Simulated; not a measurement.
Results of a calculation; reference values are marked as such.
Mean orbital radii <r> (bohr) of the mendelevium ion Md+, [Rn] 5f13 7s1, at several levels of relativity; Dirac values are averaged over j with weights 2j + 1. Spin-unpolarised spherical Kohn-Sham, PBEsol, point nucleus unless stated (finite: rms radius 5.8921 fm), a radial shooting solver on a logarithmic mesh with Libxc functionals. A level marked "c x" has the speed of light scaled by that factor and shares open shells by 2j + 1; other Dirac levels either fill j = l - 1/2 first or share by 2j + 1.

shell       non-rel.  scalar-rel.  scalar-rel., finite nucleus  Dirac, 2j+1 shares  change of magnitude, last against first (%)
4p            0.3216       0.3004                       0.3004              0.2974                                        -7.55
4d            0.3146       0.3103                       0.3103              0.3105                                        -1.30
4f            0.2954       0.2995                       0.2995              0.3001                                        +1.61
5s            0.6522       0.5550                       0.5559              0.5558                                       -14.78
5p            0.6745       0.6320                       0.6320              0.6272                                        -7.01
5d            0.7341       0.7295                       0.7294              0.7311                                        -0.41
6s             1.502        1.226                        1.229               1.230                                       -18.11
6p             1.703        1.582                        1.582               1.569                                        -7.87
5f            0.9963        1.085                        1.084               1.092                                        +9.61
7s             4.142        3.432                        3.440               3.433                                       -17.11
6d (empty)     2.791        3.027                        3.026               3.028                                        +8.49
7p (empty)     5.075        4.917                        4.916               4.850                                        -4.43

Timing: 4 timed runs behind this took 0.17 to 0.27 s of wall time each, on one thread (processor not recorded).
